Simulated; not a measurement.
Isolated molecules relaxed with PBE0-D4/def2-TZVP; ΔE leaves out vibrations. CCSD(T)/CBS is the MP2 limit (def2-TZVPP, def2-QZVPP) plus CCSD(T) − MP2 in def2-TZVPP, frozen cores. DFT in def2-TZVPP. Open shells (•) are unrestricted, without spin–orbit coupling. For Br outer-core shells are correlated without core-valence functions, which leaves a few kJ/mol of doubt a bond. Scalar relativity is left out up to krypton. One conformer a species, not always the lowest.

Consider the homolysis of the C–Si bond: `N[SiH](O)CBr` → `[CH2]Br`• + `N[SiH]O`•.

```
             level  ΔE (kJ/mol)
           ωB97X-V        395.0
               PBE        358.2
    MP2/def2-TZVPP        406.0
SCS-MP2/def2-TZVPP        402.8
     HF/def2-QZVPP        287.9
SCS-MP2/def2-QZVPP        409.1
      HF/CBS(def2)        287.6
    CCSD/CBS(def2)        392.5
```

Q: What does CCSD(T)/CBS give? (An estimate is asked.)

A: The calculation gave: +400.2 kJ/mol. The listed levels differ from it by -5.2, -42.0, 5.8, 2.6, -112.3, 8.9, -112.6, -7.7 kJ/mol.

Largest T1 diagnostic among the species: 0.014.

In def2-TZVPP, CCSD(T) changes the Hartree–Fock value by +100.2 kJ/mol (the triples alone add +7.6 kJ/mol) and MP2 changes it by +116.4 kJ/mol; breaking electron pairs costs correlation energy, which Hartree–Fock lacks. The D4 term adds +18.4 kJ/mol with B3LYP and +10.1 kJ/mol with PBE0; it sums over pairs of atoms, weighted by their polarisabilities, and B3LYP, whose exchange is more repulsive, gets the larger term. From PBE to PBE0 (25 % exact exchange), in def2-TZVPP and without D4, ΔE moves by +8.7 kJ/mol.

B3LYP here is the variant with VWN-RPA as its local correlation; programs differ in this.

CCSD(T)/CBS has its own doubt, a few kJ/mol and more with outer-core shells, so smaller differences from it don't rank the levels.

Wall times of runs on species here (4 to 11 atoms): PBE0-D4/def2-TZVPP single point (3 runs), 2.4 to 6 s each on 2 threads; wB97X-V/def2-TZVPP single point (3 runs), 6 to 13 s each on 2 threads; CCSD(T)/def2-TZVPP single point (3 runs), 3.4 to 61 s each on 2 threads, plus one NVIDIA H100 GPU for one of the runs; PBE0-D4/def2-TZVP vibrational analysis (2 runs), 27 to 54 s each on 2 threads. The processor was AMD EPYC 7R13 (where recorded). Some hosts and some GPUs were shared with other jobs. The program was a development build.
